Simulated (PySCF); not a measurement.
Correlation energy of Rn⁺ (radon, charge +1)

Starting occupation: [Xe] 4f14 5d10 6s2 6p5, 6p1/2 with m_j = -1/2, +1/2, 6p3/2 with m_j = -1/2, +1/2, +3/2. All numbers are calculated (PySCF 2.14, X2C-1e with screened-nucleus spin-orbit coupling, Gaussian nucleus, in x2c-TZVPall-2c). Frozen: [Kr] 4d10 4f14; 25 electrons correlated; the 24 highest virtual spinors left out.

MP2 pair energies summed by pair of shells (mhartree):

```csv
pair,energy,share (%)
5d3/2-5d5/2,-120.64,18.7
5d5/2-5d5/2,-88.50,13.7
5d3/2-5d3/2,-38.61,6.0
5d5/2-6p3/2,-37.10,5.8
6p1/2-6p3/2,-30.84,4.8
5d5/2-6s1/2,-28.59,4.4
5d5/2-6p1/2,-27.52,4.3
5d5/2-5p3/2,-27.07,4.2
6p3/2-6p3/2,-22.68,3.5
5d3/2-6p3/2,-22.37,3.5
6p3/2-6s1/2,-20.56,3.2
5d3/2-5p3/2,-19.25,3.0
5d3/2-6p1/2,-18.32,2.8
5d3/2-6s1/2,-18.23,2.8
5d5/2-5p1/2,-13.38,2.1
5p3/2-5p3/2,-11.97,1.9
6p1/2-6s1/2,-11.78,1.8
5p1/2-5p3/2,-10.22,1.6
6p1/2-6p1/2,-9.88,1.5
5d5/2-5s1/2,-9.67,1.5
5d3/2-5p1/2,-8.78,1.4
5p3/2-5s1/2,-6.62,1.0
5d3/2-5s1/2,-6.52,1.0
5p3/2-6s1/2,-6.50,1.0
6s1/2-6s1/2,-5.41,0.8
5p3/2-6p3/2,-3.96,0.6
5p3/2-6p1/2,-3.93,0.6
5p1/2-5s1/2,-3.25,0.5
5p1/2-5p1/2,-3.00,0.5
5p1/2-6s1/2,-2.38,0.4
```

Total MP2 correlation energy: -644.60 mhartree.

This basis was not built for core-valence correlation, so the inner-shell part is incomplete.

The PySCF run behind this needed 3.4 s on one thread of Arm Neoverse N1. The host was shared with other jobs, which can slow a run. Work shared with other runs, such as the integrals, isn't counted.
